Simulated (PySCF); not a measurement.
Someone meant to run SVWN5/STO-3G (PySCF) on C₆H₁₄AlO₂, doublet, geometry from GFN2-xTB (such geometries of metal compounds can be far from the true shape) (the spin is typed, not shown lowest) (in this run its highest filled SCF level lies above zero, so its values depend strongly on the basis, on diffuse functions most of all).

PySCF was given this input:
```python
from pyscf import gto, scf, dft

mol = gto.Mole()
mol.atom = '''
Al   -0.06489000    0.07302100   -0.02164304
O    -0.74167654   -0.06797055    1.48959386
C    -1.34465538   -0.24542795    2.74564705
C    -0.78590050   -1.50056456    3.41016958
C    -2.85912552   -0.33458999    2.58033630
H    -1.09825445    0.63133145    3.36187800
H    -1.01834050   -2.37111511    2.80068553
H    -1.21833972   -1.62994522    4.39941019
H     0.29471361   -1.42029144    3.50172023
H    -3.23045922    0.56210354    2.08971305
H    -3.10940379   -1.19546240    1.96417409
H    -3.34096176   -0.43557428    3.54988716
O     0.65408158    0.53404850   -1.44728820
C     1.31114141    0.86830031   -2.64279541
C     1.03030390   -0.19881636   -3.69715278
C     2.80849146    1.01122591   -2.38542695
H     0.90903608    1.83231394   -2.98664233
H     1.41972441   -1.15698343   -3.36006985
H     1.50101617    0.06744395   -4.64045946
H    -0.04219118   -0.29480770   -3.84904116
H     2.98151368    1.76371456   -1.61958686
H     3.21151133    0.06291010   -2.03652311
H     3.21151133    0.06291010   -2.03652311
H     3.32323263    1.30570156   -3.29689835
'''
mol.basis = 'sto-3g'
mol.spin = 1
mol.verbose = 4
mol.build()

mf = dft.UKS(mol)
mf.xc = 'lda,vwn'
mf.kernel()
```

Output, abridged:

```
Traceback (most recent call last):
  File "input.py", line 33, in <module>
  File "site-packages/pyscf/gto/mole.py", line 2604, in build
  File "site-packages/pyscf/gto/mole.py", line 2392, in nelec
RuntimeError: Electron number 80 and spin 1 are not consistent
Note mol.spin = 2S = Nalpha - Nbeta, not 2S+1
```

Problem. What went wrong, and how is it mended?

Solution. The line of atom 22 was pasted twice. The program stops before any SCF cycle: `RuntimeError: Electron number 80 and spin 1 are not consistent`. Mend: delete the second copy.
```diff
-H     3.21151133    0.06291010   -2.03652311
```
The mended run converges to -617.63956 Eh.
